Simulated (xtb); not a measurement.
HGa, triplet, from a rough starting geometry (GFN-xTB shapes and energies of metal compounds can be far from the true ones) (the spin is typed, not shown lowest).

Input for xtb:
```
$ xtb mol.xyz --gfn 2 --uhf 2 --opt vtight --json

# file mol.xyz
2

Ga     0.49271174     0.16480760    -0.75176104
H     -0.53632204    -0.17201820     0.74138365
```

Problem. What is the computed total energy at the end of the optimisation (GFN2-xTB run with xtb 6.7.1)?

Solution. -40.8685 eV

Problem. What dipole moment does GFN2-xTB give?

Solution. 0.17 D
